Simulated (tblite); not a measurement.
Parent: `[O:1]=[CH:2][NH:3][C@H:4]1[CH:5]=[CH:6][CH2:7]1` with O1–C2–N3–C4 1°, C2–N3–C4–C5 135°, C5H7NO.

The geometries are computed with GFN2-xTB (gas phase). One conformer each, not checked by frequencies here.

| coordinate of the parent | value |
| --- | --- |
| O1=C2 | 1.205 Å |
| C2–N3 | 1.346 Å |
| N3–C4 | 1.438 Å |
| C4–C5 | 1.510 Å |
| C5=C6 | 1.329 Å |
| C6–C7 | 1.504 Å |
| C4–C7 | 1.559 Å |
| O1–C2–N3 | 125.4° |
| C2–N3–C4 | 122.5° |
| N3–C4–C5 | 117.0° |
| N3–C4–C7 | 116.8° |
| C5–C4–C7 | 85.8° |
| C4–C5–C6 | 94.0° |
| C5–C6–C7 | 94.8° |
| C4–C7–C6 | 85.5° |

Task: How does the shared frame change in `[O:1]=[CH:2][NH:3][C@@H:4]1[CH:5]=[CH:6][C@H:7]1[F:8]` with O1–C2–N3–C4 1°, C2–N3–C4–C5 -132°, C5H6FNO? Atoms pair as O1 = O1, C2 = C2, N3 = N3, C4 = C4, C5 = C5, C6 = C6, C7 = C7 (parent first).

Result: 
| parent | relative | value in the relative | change |
| --- | --- | --- | --- |
| O1=C2 | O1=C2 | 1.202 Å | -0.003 |
| C2–N3 | C2–N3 | 1.352 Å | +0.006 |
| N3–C4 | N3–C4 | 1.435 Å | -0.003 |
| C4–C5 | C4–C5 | 1.512 Å | +0.002 |
| C5=C6 | C5=C6 | 1.331 Å | +0.002 |
| C6–C7 | C6–C7 | 1.507 Å | +0.003 |
| C4–C7 | C4–C7 | 1.562 Å | +0.003 |
| O1–C2–N3 | O1–C2–N3 | 125.2° | -0.2 |
| C2–N3–C4 | C2–N3–C4 | 122.2° | -0.3 |
| N3–C4–C5 | N3–C4–C5 | 118.3° | +1.3 |
| N3–C4–C7 | N3–C4–C7 | 117.6° | +0.8 |
| C5–C4–C7 | C5–C4–C7 | 85.1° | -0.7 |
| C4–C5–C6 | C4–C5–C6 | 94.6° | +0.6 |
| C5–C6–C7 | C5–C6–C7 | 94.0° | -0.8 |
| C4–C7–C6 | C4–C7–C6 | 86.0° | +0.5 |

Of the parent's bonds, C2–N3 changes most (+0.006 Å). Bonds of the relative outside the shared frame: C7–F8 1.368 Å.

Task: How does the shared frame change in `[CH3:1][CH2:2][C@@H:3]1[CH:4]=[CH:5][C@H:6]1[NH:7][CH:8]=[O:9]` with C1–C2–C3–C4 171°, C5–C6–N7–C8 -152°, C6–N7–C8–O9 2°, C7H11NO? Atoms pair as O1 = O9, C2 = C8, N3 = N7, C4 = C6, C5 = C5, C6 = C4, C7 = C3 (parent first).

Result: 
```json
{"parent": "O1=C2", "relative": "O9=C8", "value in the relative": "1.206 Å", "change": "+0.001"}
{"parent": "C2–N3", "relative": "C8–N7", "value in the relative": "1.346 Å", "change": "0.000"}
{"parent": "N3–C4", "relative": "N7–C6", "value in the relative": "1.438 Å", "change": "0.000"}
{"parent": "C4–C5", "relative": "C6–C5", "value in the relative": "1.507 Å", "change": "-0.003"}
{"parent": "C5=C6", "relative": "C5=C4", "value in the relative": "1.329 Å", "change": "0.000"}
{"parent": "C6–C7", "relative": "C4–C3", "value in the relative": "1.509 Å", "change": "+0.005"}
{"parent": "C4–C7", "relative": "C6–C3", "value in the relative": "1.567 Å", "change": "+0.008"}
{"parent": "O1–C2–N3", "relative": "O9–C8–N7", "value in the relative": "125.3°", "change": "-0.1"}
{"parent": "C2–N3–C4", "relative": "C8–N7–C6", "value in the relative": "122.1°", "change": "-0.4"}
{"parent": "N3–C4–C5", "relative": "N7–C6–C5", "value in the relative": "117.6°", "change": "+0.6"}
{"parent": "N3–C4–C7", "relative": "N7–C6–C3", "value in the relative": "117.6°", "change": "+0.8"}
{"parent": "C5–C4–C7", "relative": "C5–C6–C3", "value in the relative": "85.8°", "change": "0.0"}
{"parent": "C4–C5–C6", "relative": "C6–C5–C4", "value in the relative": "94.2°", "change": "+0.2"}
{"parent": "C5–C6–C7", "relative": "C5–C4–C3", "value in the relative": "94.8°", "change": "0.0"}
{"parent": "C4–C7–C6", "relative": "C6–C3–C4", "value in the relative": "85.1°", "change": "-0.4"}
```

Of the parent's bonds, C4–C7 changes most (+0.008 Å). Bonds of the relative outside the shared frame: C1–C2 1.525, C2–C3 1.522 Å.

Time and hardware: 3 timed runs behind this (GFN2-xTB geometry optimisation; inputs of 14 to 20 atoms) took 1 to 2.1 s of wall time each, on one thread of Intel Xeon at 2.5 GHz. The hosts were shared with other jobs.
